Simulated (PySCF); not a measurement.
Job file and geometry (Å, from PBE0-D3(BJ)/def2-SVP) of an NMR shielding run on `CC#CP(CC)CP`, C6H12P2, GIAO PBE0/pcSseg-1 NMR shielding, non-relativistic, gas phase (PySCF 2.14.0, density-fitted response routines); density fitting, a coarse starting grid and PySCF grid level 2 are the driver's defaults:

```
$ OMP_NUM_THREADS=1 python probes_run.py task.json out

{"job": {"kind": "nmr", "xc": "PBE0", "basis": "pcSseg-1"}, "charge": 0, "multiplicity": 1}
C      3.283145    -2.154713     0.398563
C      1.943060    -1.599841     0.455577
C      0.817184    -1.133792     0.489957
P     -0.825675    -0.507120     0.700961
C     -0.535657     1.287513     0.289249
C      0.276455     2.005059     1.355562
C     -1.602508    -1.088130    -0.882726
P     -1.838391    -2.926739    -1.049854
H      4.014587    -1.395385     0.080240
H      3.330208    -2.986094    -0.322554
H      3.600512    -2.541939     1.379794
H     -1.540406     1.735479     0.198731
H     -0.052647     1.365339    -0.698900
H      0.403249     3.069986     1.106564
H     -0.211462     1.944793     2.340859
H      1.279290     1.561035     1.452331
H     -1.033924    -0.739481    -1.761040
H     -2.603255    -0.627804    -0.941114
H     -2.335600    -3.159798     0.271263
H     -0.505524    -3.305996    -0.698632
```

**Question.** What does the program print?

**Answer.** 
```
coarse grid: 17208 points
cycle   1  E = -917.7909369053  dE =  6.100e-01  |g| = 4.459e-01  |ddm| = 4.348e+00
cycle   2  E = -917.7788855845  dE =  1.205e-02  |g| = 4.926e-01  |ddm| = 1.026e+00
cycle   3  E = -917.8395728745  dE = -6.069e-02  |g| = 1.307e-01  |ddm| = 5.584e-01
cycle   4  E = -917.8430731438  dE = -3.500e-03  |g| = 5.663e-02  |ddm| = 1.382e-01
cycle   5  E = -917.8438725097  dE = -7.994e-04  |g| = 8.999e-03  |ddm| = 5.805e-02
cycle   6  E = -917.8438932221  dE = -2.071e-05  |g| = 2.738e-03  |ddm| = 1.496e-02
cycle   7  E = -917.8438949592  dE = -1.737e-06  |g| = 7.649e-04  |ddm| = 3.943e-03
final grid: 155568 points
cycle   8  E = -917.8942033083  dE = -3.376e-05  |g| = 8.391e-03  |ddm| = 4.950e-02
cycle   9  E = -917.8941966841  dE =  6.624e-06  |g| = 9.876e-03  |ddm| = 1.723e-02
cycle  10  E = -917.8942216445  dE = -2.496e-05  |g| = 8.853e-04  |ddm| = 9.775e-03
cycle  11  E = -917.8942218129  dE = -1.684e-07  |g| = 3.913e-04  |ddm| = 1.175e-03
cycle  12  E = -917.8942218441  dE = -3.127e-08  |g| = 1.608e-04  |ddm| = 4.283e-04
cycle  13  E = -917.8942218510  dE = -6.815e-09  |g| = 2.958e-05  |ddm| = 1.855e-04
cycle  14  E = -917.8942218512  dE = -2.306e-10  |g| = 8.752e-06  |ddm| = 5.043e-05
converged SCF energy = -917.8942218512

GIAO shielding tensors (ppm)
atom      isotropic    diamagn.    paramagn.     s11        s22        s33       span
  0 C      178.410     252.945     -74.535    169.688    169.846    195.696     26.008
  1 C       72.887     273.406    -200.519    -24.475      0.465    242.670    267.145
  2 C      100.212     272.057    -171.844      3.673     22.056    274.908    271.235
  3 P      356.714     968.263    -611.548    311.859    370.921    387.363     75.503
  4 C      154.346     253.745     -99.399    138.169    154.359    170.511     32.342
  5 C      172.329     246.770     -74.441    163.467    167.452    186.069     22.601
  6 C      168.076     257.198     -89.121    160.522    162.047    181.660     21.138
  7 P      483.600     964.113    -480.512    421.631    465.411    563.759    142.128
  8 H       29.263      30.436      -1.173     24.021     27.616     36.152     12.131
  9 H       29.221      27.955       1.266     23.962     27.883     35.819     11.858
 10 H       29.151      26.542       2.609     24.094     27.282     36.077     11.983
 11 H       30.004      32.603      -2.599     24.746     29.685     35.582     10.836
 12 H       29.658      33.985      -4.327     25.383     29.805     33.785      8.401
 13 H       29.967      28.413       1.554     25.023     26.910     37.969     12.946
 14 H       30.255      29.212       1.042     26.001     28.149     36.614     10.613
 15 H       29.986      31.214      -1.228     24.511     30.467     34.982     10.471
 16 H       30.017      33.353      -3.336     24.924     29.712     35.414     10.490
 17 H       30.400      31.888      -1.488     24.255     29.611     37.335     13.081
 18 H       28.331      28.633      -0.302     24.136     26.645     34.213     10.078
 19 H       27.860      29.115      -1.254     22.214     28.502     32.865     10.651
```

Size and cost of the density-fitted run: 210 basis functions, 42 s wall time on 1 thread of an Arm Neoverse V2, shared host; peak memory 0.94 GiB.
